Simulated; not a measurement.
Born–Oppenheimer molecular dynamics of C2H8AlCl (12 atoms, charge 0, multiplicity 1). It starts at the highest image of a converged band. Of that band: Neighbouring images differ by up to 1.5 eV, so the band resolves the path poorly. A vibrational analysis at the climbing image gives one clearly imaginary mode, 1493i cm⁻¹: a first-order saddle point.

These are results of an electronic-structure code, RHF/6-31G*, not measurements.

```
ensemble                      : NVE (velocity Verlet)
time step                     : 0.5 fs
steps asked                   : 200
starting velocities drawn for : 100 K
seed                          : 3665
```

First frame:

```xyz
12
Properties=species:S:1:pos:R:3
Al 0.017 0.510 -0.274
Cl -0.003 0.185 2.245
C 1.784 -0.058 -0.911
H 1.860 -1.143 -0.961
H 1.982 0.320 -1.913
H 2.585 0.296 -0.268
C -1.764 0.002 -0.925
H -1.891 -1.078 -0.930
H -2.558 0.421 -0.313
H -1.924 0.346 -1.946
H 0.043 2.038 0.465
H 0.024 1.426 1.462
```

How far do the bonds stretch over the last three quarters of this one trajectory? (Pairs bonded in most of those frames.)


```json
{"bond": "Al1–Cl2", "mean (Å)": "2.214", "spread (Å)": "0.189", "shortest": "1.90", "longest": "2.51"}
{"bond": "Al1–C3", "mean (Å)": "1.963", "spread (Å)": "0.036", "shortest": "1.90", "longest": "2.05"}
{"bond": "Al1–C7", "mean (Å)": "1.971", "spread (Å)": "0.050", "shortest": "1.88", "longest": "2.07"}
{"bond": "C3–H4", "mean (Å)": "1.089", "spread (Å)": "0.006", "shortest": "1.08", "longest": "1.10"}
{"bond": "C3–H5", "mean (Å)": "1.089", "spread (Å)": "0.006", "shortest": "1.08", "longest": "1.10"}
{"bond": "C3–H6", "mean (Å)": "1.088", "spread (Å)": "0.008", "shortest": "1.07", "longest": "1.10"}
{"bond": "C7–H8", "mean (Å)": "1.089", "spread (Å)": "0.010", "shortest": "1.07", "longest": "1.11"}
{"bond": "C7–H9", "mean (Å)": "1.089", "spread (Å)": "0.009", "shortest": "1.07", "longest": "1.10"}
{"bond": "C7–H10", "mean (Å)": "1.090", "spread (Å)": "0.017", "shortest": "1.06", "longest": "1.12"}
{"bond": "H11–H12", "mean (Å)": "0.743", "spread (Å)": "0.060", "shortest": "0.66", "longest": "0.83"}
```

Mean temperature of the second half: 1337 K. The conserved energy stayed within 0.37 meV per atom of its start (net change -0.063 meV per atom), so the integration is sound. The kinetic energy rose, since the run started high on the potential surface and went downhill. It ends in pieces (C2H6AlCl + H2), so much of that is their flight and rotation, not heat. A run of 0.1 ps of so small a system gives no equilibrium averages. The orbitals stay closed-shell, which can raise the energy where a bond breaks towards radicals; this wasn't checked here.

The run took 6.4 min on 1 thread of Arm Neoverse V1 (shared host), peak memory 0.15 GiB.
